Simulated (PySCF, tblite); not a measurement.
Isomers of C4H7NS2Si. Computed values, GFN2-xTB/tblite, gas phase, harmonic and unscaled. Errors from tens to a few hundred cm⁻¹ against measured bands are possible. Modes of hydrogen on silicon can be 10 to 20 % off. One conformer each.

Electronic energies: PBE0/pcSseg-1 single points on the GFN2-xTB geometries (PySCF, gas phase).

```json
{"SMILES": "C=N[Si@H]1SC=C(C)S1", "electronic energy, lowest = 0 (kJ/mol)": "47.4"}
{"SMILES": "N#CC[Si@@H]1CSCS1", "electronic energy, lowest = 0 (kJ/mol)": "62.5"}
{"SMILES": "[SiH3]CSc1ccsn1", "electronic energy, lowest = 0 (kJ/mol)": "191.7"}
{"SMILES": "C[Si@@H]1SC[C@@H](C#N)S1", "electronic energy, lowest = 0 (kJ/mol)": "2.8"}
{"SMILES": "Nc1ccsc1S[SiH3]", "electronic energy, lowest = 0 (kJ/mol)": "110.1"}
{"SMILES": "C[Si@@H]1SC[C@H](C#N)S1", "electronic energy, lowest = 0 (kJ/mol)": "0.0"}
{"SMILES": "[SiH3]SCc1cnsc1", "electronic energy, lowest = 0 (kJ/mol)": "143.1"}
{"SMILES": "N#C[C@@H]1S[C@@H]1CS[SiH3]", "electronic energy, lowest = 0 (kJ/mol)": "206.4"}
```

How do GFN2-xTB zero-point energies change the relative energies?

| SMILES | ZPE (kJ/mol) | of it from modes above 1550 cm⁻¹ | electronic (kJ/mol) | with ZPE, lowest = 0 (kJ/mol) | lowest mode (cm⁻¹) | rings |
| --- | --- | --- | --- | --- | --- | --- |
| C[Si@@H]1SC[C@H](C#N)S1 | 267.3 | 136.0 | 0.0 | 0.0 | 45 | 1 |
| C[Si@@H]1SC[C@@H](C#N)S1 | 267.5 | 136.2 | 2.8 | 3.0 | 46 | 1 |
| C=N[Si@H]1SC=C(C)S1 | 264.9 | 142.0 | 47.4 | 45.0 | 50 | 1 |
| N#CC[Si@@H]1CSCS1 | 264.8 | 135.4 | 62.5 | 59.9 | 27 | 1 |
| Nc1ccsc1S[SiH3] | 254.8 | 130.4 | 110.1 | 97.6 | 18 | 1 |
| [SiH3]SCc1cnsc1 | 256.1 | 115.3 | 143.1 | 131.8 | 26 | 1 |
| [SiH3]CSc1ccsn1 | 251.3 | 114.7 | 191.7 | 175.6 | 23 | 1 |
| N#C[C@@H]1S[C@@H]1CS[SiH3] | 252.6 | 128.3 | 206.4 | 191.7 | 32 | 1 |

The zero-point energies span 16.2 kJ/mol, from `[SiH3]CSc1ccsn1` to `C[Si@@H]1SC[C@@H](C#N)S1`. The order is unchanged.

And how do the electronic energies of GFN2-xTB itself compare?

`C[Si@@H]1SC[C@H](C#N)S1` 38.6; `C[Si@@H]1SC[C@@H](C#N)S1` 40.2; `C=N[Si@H]1SC=C(C)S1` 0.0; `N#CC[Si@@H]1CSCS1` 129.4; `Nc1ccsc1S[SiH3]` 34.8; `[SiH3]SCc1cnsc1` 14.0; `[SiH3]CSc1ccsn1` 106.6; `N#C[C@@H]1S[C@@H]1CS[SiH3]` 137.3 kJ/mol, lowest = 0. Against the energies above, taken from the same isomer `C[Si@@H]1SC[C@H](C#N)S1`, the largest difference is 167.7 kJ/mol.

What do entropy and thermal enthalpy add at 298.15 K and 1 bar (rigid rotor, harmonic oscillator, one conformer each)?

```
                    SMILES  point group  symmetry number  S (J/(mol K))  H − H(0) (kJ/mol)  ZPE + H − H(0) − TS (kJ/mol)
   C[Si@@H]1SC[C@H](C#N)S1           C1                1          418.6              29.26                         171.8
  C[Si@@H]1SC[C@@H](C#N)S1           C1                1          421.3              29.42                         171.3
       C=N[Si@H]1SC=C(C)S1           C1                1          422.4              29.72                         168.7
         N#CC[Si@@H]1CSCS1           C1                1          428.1              28.97                         166.1
           [SiH3]SCc1cnsc1           C1                1          417.3              27.66                         159.4
N#C[C@@H]1S[C@@H]1CS[SiH3]           C1                1          435.3              30.24                         153.1
```

Not tabulated: `Nc1ccsc1S[SiH3]` (lowest mode only 18 cm⁻¹); `[SiH3]CSc1ccsn1` (lowest mode only 23 cm⁻¹).

Wall times with 15 atoms in the input: PBE0/pcSseg-1 NMR shielding in PySCF (8 runs), 29 s to 2.1 min each. They ran on one thread of various Arm Neoverse and Intel Xeon processors. The times give a sense of scale. The hosts were shared with other jobs.
